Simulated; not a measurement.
The zirconium ion Zr2+, 38 electrons, occupied as [Ar] 3d10 4s2 4p5.5 4d2 5d0.5 (fractional occupations, a model configuration). Calculated with a radial shooting solver on a logarithmic mesh with Libxc functionals: scalar-relativistic Kohn-Sham, r2SCAN, spin-unpolarised, spherical densities, finite nucleus; meta-GGA in the generalised Kohn-Sham scheme; Fermi nuclear charge, rms radius 4.2694 fm.

Local quantities along the radius. ELF = 1/(1 + alpha^2) is the electron localisation function; alpha = (tau - tau_W)/tau_unif compares the Pauli kinetic energy density with that of the uniform gas. tau is taken from the large components.

```
   r/bohr * ELF (the largest magnitude, 1, reaches the edge; | marks zero)
 0.001698 |                                                      *
 0.001977 |                                                      *
 0.002302 |                                                      *
  0.00268 |                                                      *
 0.003119 |                                                      *
 0.003632 |                                                      *
 0.004228 |                                                      *
 0.004922 |                                                      *
  0.00573 |                                                      *
 0.006617 |                                                      *
 0.007703 |                                                      *
 0.008968 |                                                      *
  0.01044 |                                                      *
  0.01215 |                                                      *
  0.01415 |                                                      *
  0.01647 |                                                     *
  0.01918 |                                                     *
  0.02232 |                                                    *
  0.02599 |                                                  *
  0.03026 |                                              *
  0.03522 |                                      *
    0.041 |                            *
  0.04774 |                   *
  0.05557 |                *
  0.06469 |                  *
  0.07531 |                        *
  0.08768 |                                 *
   0.1021 |                                       *
   0.1188 |                                          *
   0.1383 |                                        *
   0.1598 |                                  *
    0.186 |                      *
   0.2165 |              *
   0.2521 |                *
   0.2934 |                          *
   0.3416 |                                    *
   0.3977 |                                         *
    0.463 |                                         *
    0.539 |                                     *
   0.6275 |                        *
   0.7305 |           *
   0.8504 |          *
     0.99 |                       *
    1.152 |                                     *
    1.342 |                                          *
    1.562 |                                       *
    1.818 |                              *
    2.117 |                 *
    2.464 |     *
    2.869 | *
     3.34 *
    3.857 *
     4.49 *
    5.227 |*
    6.086 |*
    7.085 |*
    8.248 *
    9.601 *
    11.18 *
    13.01 *
```

On this mesh the ELF has minima near r = 0.056, 0.22, 0.85 bohr, which separate the shells, and maxima near 0.12 (0.78), 0.46 (0.77), 1.3 (0.77).

Self-consistent cycle (total energy in hartree, residual of the potential): 1: -3592.848581, 6e+00; 2: -3596.230596, 3e+00; 3: -3597.468616, 6e-01; 4: -3597.508349, 2e-01; 5: -3597.513392, 2e-02; 6: -3597.513441, 1e-03; 7: -3597.513441, 3e-04; 8: -3597.513438, 8e-05; 9: -3597.513438, 4e-05; 10: -3597.513438, 2e-05; 11: -3597.513438, 2e-06.

Timing: the run behind this took 0.15 s of wall time on one thread (processor not recorded).
